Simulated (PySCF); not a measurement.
CHO, charge +1, singlet, geometry from GFN2-xTB (a state made from the parent by changing its charge); B3LYP/def2-SVPD, IEF-PCM(toluene) run with PySCF.

Input for PySCF:
```python
from pyscf import gto, scf, dft, solvent

mol = gto.Mole()
mol.atom = '''
    C    -0.00000000   -0.00000000   -0.50845958
    O     0.00000000    0.00000000    0.58212613
    H    -0.00000000   -0.00000000   -1.60625158
'''
mol.basis = 'def2-svpd'
mol.charge = 1
mol.verbose = 4
mol.build()

mf = dft.RKS(mol)
mf.xc = 'b3lyp'
mf = mf.PCM()
mf.with_solvent.method = 'IEF-PCM'
mf.with_solvent.eps = 2.3741
mf.kernel()
```

**Question.** Write the output that PySCF gives for this input, abridged.

**Answer.** 
```
PySCF version 2.14.0

[INPUT] verbose = 4
[INPUT] num. atoms = 3
[INPUT] num. electrons = 14
[INPUT] charge = 1
[INPUT] spin (= nelec alpha-beta = 2S) = 0
[INPUT] symmetry False subgroup None
[INPUT] Mole.unit = angstrom
[INPUT] Symbol           X                Y                Z      unit          X                Y                Z       unit  Magmom
[INPUT]  1 C      0.000000000000   0.000000000000  -0.508459580000 AA    0.000000000000   0.000000000000  -0.960849351611 Bohr   0.0
[INPUT]  2 O      0.000000000000   0.000000000000   0.582126130000 AA    0.000000000000   0.000000000000   1.100058955653 Bohr   0.0
[INPUT]  3 H      0.000000000000   0.000000000000  -1.606251580000 AA    0.000000000000   0.000000000000  -3.035375573350 Bohr   0.0

nuclear repulsion = 28.1174284997727
number of shells = 21
number of NR pGTOs = 73
number of NR cGTOs = 51
basis = def2-svpd
ecp = {}

******** <class 'pyscf.solvent._attach_solvent.PCMRKS'> ********
method = PCMRKS
initial guess = minao
damping factor = 0
level_shift factor = 0
DIIS = <class 'pyscf.scf.diis.CDIIS'>
diis_start_cycle = 1
diis_space = 8
diis_damp = 0
SCF conv_tol = 1e-09
SCF conv_tol_grad = None
SCF max_cycles = 50
direct_scf = True
direct_scf_tol = 1e-13
XC library pyscf.dft.libxc version 7.1.2
    S. Lehtola, C. Steigemann, M. J. T. Oliveira, and M. A. L. Marques,  SoftwareX 7, 1–5 (2018)
XC functionals = b3lyp
    P. J. Stephens, F. J. Devlin, C. F. Chabalowski, and M. J. Frisch,  J. Phys. Chem. 98, 11623 (1994)
radial grids:
    Treutler-Ahlrichs [JCP 102, 346 (1995); DOI:10.1063/1.469408] (M4) radial grids

becke partition: Becke, JCP 88, 2547 (1988); DOI:10.1063/1.454033
pruning grids: <function nwchem_prune>
grids dens level: 3
symmetrized grids: False
atomic radii adjust function: <function treutler_atomic_radii_adjust>
small_rho_cutoff = 0
******** <class 'pyscf.solvent.pcm.PCM'> (In testing) ********

WARN: PCM is an experimental feature. It is still in testing.
Features and APIs may be changed in the future.

lebedev_order = 29 (302 grids per sphere)
eps = 2.3741
frozen = False
Set gradient conv threshold to 3.16228e-05
Initial guess from minao.
tot grids = 38008
PCM E_diel = -4.8040961250852e-05
Solvent Energy = -4.8040961250852e-05
init E= -114.090458178041
  HOMO = -0.529554032493062  LUMO = -0.0792192783094926  gap/eV = 12.25423
PCM E_diel = -0.0820653930283375
Solvent Energy = -0.0820653930283375
cycle= 1 E= -113.447306811813  delta_E= 0.643  |g|= 0.618  |ddm|= 2.12
  HOMO = -0.636534804119844  LUMO = -0.264497395227248  gap/eV = 10.12365
PCM E_diel = -0.0740814206036442
Solvent Energy = -0.0740814206036442
cycle= 2 E= -113.038455013101  delta_E= 0.409  |g|= 1.61  |ddm|= 1.31
  HOMO = -0.722865385305774  LUMO = -0.267232395284607  gap/eV = 12.39841
PCM E_diel = -0.0734682438746347
Solvent Energy = -0.0734682438746347
cycle= 3 E= -113.536207639425  delta_E= -0.498  |g|= 0.0579  |ddm|= 0.949
  HOMO = -0.697754874941367  LUMO = -0.242445948099631  gap/eV = 12.38959
PCM E_diel = -0.0735105164780571
Solvent Energy = -0.0735105164780571
cycle= 4 E= -113.536900909324  delta_E= -0.000693  |g|= 0.016  |ddm|= 0.0956
  HOMO = -0.701540612230352  LUMO = -0.244235433901948  gap/eV = 12.44391
PCM E_diel = -0.0735674360949533
Solvent Energy = -0.0735674360949533
cycle= 5 E= -113.536950585694  delta_E= -4.97e-05  |g|= 0.00119  |ddm|= 0.0158
  HOMO = -0.701335517298636  LUMO = -0.244007183486157  gap/eV = 12.44454
PCM E_diel = -0.0735701087654934
Solvent Energy = -0.0735701087654934
cycle= 6 E= -113.536950870144  delta_E= -2.84e-07  |g|= 0.000267  |ddm|= 0.00124
  HOMO = -0.701356822971625  LUMO = -0.244015397512127  gap/eV = 12.44489
PCM E_diel = -0.0735723568584288
Solvent Energy = -0.0735723568584288
cycle= 7 E= -113.536950883972  delta_E= -1.38e-08  |g|= 1e-05  |ddm|= 0.000165
  HOMO = -0.701354959334689  LUMO = -0.244012943108331  gap/eV = 12.44491
PCM E_diel = -0.0735724413024099
Solvent Energy = -0.0735724413024099
cycle= 8 E= -113.536950883996  delta_E= -2.36e-11  |g|= 9.67e-07  |ddm|= 1.33e-05
  HOMO = -0.701354726507186  LUMO = -0.244012985748946  gap/eV = 12.44490
PCM E_diel = -0.0735724352655378
Solvent Energy = -0.0735724352655378
Extra cycle  E= -113.536950883996  delta_E= -1.14e-13  |g|= 3.25e-07  |ddm|= 1.31e-06
converged SCF energy = -113.536950883996
```
